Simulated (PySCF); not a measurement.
Molfile (atoms numbered from 1):
```
C2H5BrOSi
     RDKit          3D

 10  9  0  0  0  0  0  0  0  0999 V2000
   -1.4843   -0.2153    0.1300 C   0  0  0  0  0  0  0  0  0  0  0  0
   -0.1959   -0.3913   -0.6121 C   0  0  0  0  0  0  0  0  0  0  0  0
   -0.0996   -0.9762   -1.6675 O   0  0  0  0  0  0  0  0  0  0  0  0
    1.4891    0.3054    0.0313 Si  0  0  0  0  0  4  0  0  0  0  0  0
    1.2439    1.4208    1.9521 Br  0  0  0  0  0  0  0  0  0  0  0  0
   -2.3001   -0.7307   -0.3947 H   0  0  0  0  0  0  0  0  0  0  0  0
   -1.7102    0.8597    0.2250 H   0  0  0  0  0  0  0  0  0  0  0  0
   -1.3810   -0.5964    1.1594 H   0  0  0  0  0  0  0  0  0  0  0  0
    2.0331    1.2339   -0.9961 H   0  0  0  0  0  0  0  0  0  0  0  0
    2.4148   -0.8395    0.2475 H   0  0  0  0  0  0  0  0  0  0  0  0
  1  2  1  0
  2  3  2  0
  2  4  1  0
  4  5  1  0
  1  6  1  0
  1  7  1  0
  1  8  1  0
  4  9  1  0
  4 10  1  0
M  END
```

PySCF calculation with PBE0-D3(BJ)/def2-SVP geometry and shieldings: GIAO PBE0/pcSseg-1; gas phase, rapidly exchanging positions averaged, single conformer, no relativistic terms.

References, each an isolated molecule treated in the same way: TMS for ¹³C (σref 184.41), ¹H (σref 31.27), ²⁹Si (σref 351.99); H2O for ¹⁷O (σref 334.56); ⁷⁹Br (σref 2584.45) vs HBr.

```json
{"atoms": "O3", "nucleus": "¹⁷O", "count": "1", "δ (ppm)": "?"}
{"atoms": "Br5", "nucleus": "⁷⁹Br", "count": "1", "δ (ppm)": "-149"}
{"atoms": "Si4", "nucleus": "²⁹Si", "count": "1", "δ (ppm)": "-50.4"}
{"atoms": "H9/H10", "nucleus": "¹H", "count": "2", "δ (ppm)": "4.85"}
{"atoms": "C2", "nucleus": "¹³C", "count": "1", "δ (ppm)": "239.2"}
{"atoms": "C1", "nucleus": "¹³C", "count": "1", "δ (ppm)": "39.4"}
{"atoms": "H6/H7/H8", "nucleus": "¹H", "count": "3", "δ (ppm)": "?"}
```

Complete the table.

## Answers


- H6/H7/H8: 2.67 ppm, hydrogen on a methyl carbon α to a carbonyl; α to C=O
- O3: 833.6 ppm, carbonyl oxygen

Relativistic effects, spin–orbit coupling among them, are left out; they matter for Br and for the light atoms bonded to it. Shifts are as computed. Against solution values, carbons near 30 ppm lie about +2 ppm off and those near 130 ppm about +5 ppm. Of 1211 compounds with measured shifts, 218 miss one by over three times the rms of a fit or turn the order of signals round; such compounds aren't used in these exercises. Unscaled 17O shifts of doubly bonded oxygen tend to come out too high, by tens of ppm or more. Experimental scales use liquid or dissolved standards, which lie at an offset from isolated H2O (liquid H2O: subtract about 36 ppm).

Time and hardware: the PBE0/pcSseg-1 NMR shielding run behind this (10 atoms in its input) took 62 s of wall time on one thread of Intel Xeon at 2.5 GHz, with a peak memory of 0.7 GiB. The host was shared with other jobs.
